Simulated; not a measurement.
Ideal-gas functions of CH4F2InN, SMILES `C[NH][In]([F])[F]` at 800 K and 1 bar, from a frequency run at PBE0-D4/def2-TZVP.

Molar mass 182.86 g/mol, point group C1 (symmetry number 1), electronic degeneracy 1, moments of inertia 103.609, 244.624, 343.722 u Å². Harmonic wavenumbers (cm⁻¹, unscaled): 63, 91, 129, 138, 149, 247, 449, 590, 602, 624, 1091, 1117, 1133, 1382, 1458, 1485, 1511, 3013, 3069, 3120, 3606.

Use S(trans) = R[1.5 ln M + 2.5 ln T − 1.1517]; rotational temperatures θ = 24.2544 K / I; S(rot) = R[ln(√π/σ · √(T³/θAθBθC)) + 1.5]; for each mode x = 1.438777 ν̃/T, S = R[x/(eˣ − 1) − ln(1 − e⁻ˣ)] and H = RT x/(eˣ − 1); 1 cm⁻¹ = 0.0119627 kJ/mol; R = 8.31446 J/(mol·K).

Q: By hand: the entropy, in J/(mol·K).

A: Translation 194.3. Rotation: θ = 0.2341, 0.0991, 0.0706 K, giving 127.3. Vibration, mode by mode: 26.43, 23.37, 20.48, 19.92, 19.29, 15.13, 10.31, 8.20, 8.05, 7.78, 3.93, 3.79, 3.70, 2.60, 2.33, 2.25, 2.17, 0.24, 0.22, 0.20, 0.10, in all 180.5. Electronic 0.0. Sum 502.1 J/(mol·K).

Q: By hand: H − E and G − E in kJ/mol, counted from the electronic energy.

A: Zero-point energy ½ × 25067 × 0.0119627 = 149.9; thermal vibration 62.8; translation, rotation and pV give 4 RT = 26.6. H − E = 239.3 kJ/mol, and G − E = 239.3 − 800 × 502.1/1000 = -162.4 kJ/mol.

Vibration gives 36 % of the entropy, 109.5 J/(mol·K) of it from the modes under 150 cm⁻¹: soft modes count most, and the harmonic formula is weakest for them. The sum counts one conformer and one mirror image; others add a mixing term.

Wall-clock times of runs on this molecule (9 atoms): PBE0-D4/def2-TZVP relaxation, 38 s; PBE0-D4/def2-TZVP vibrational analysis, 2.3 min. They ran on 4 threads of Arm Neoverse V2. The hosts were shared, and the program was a development build.
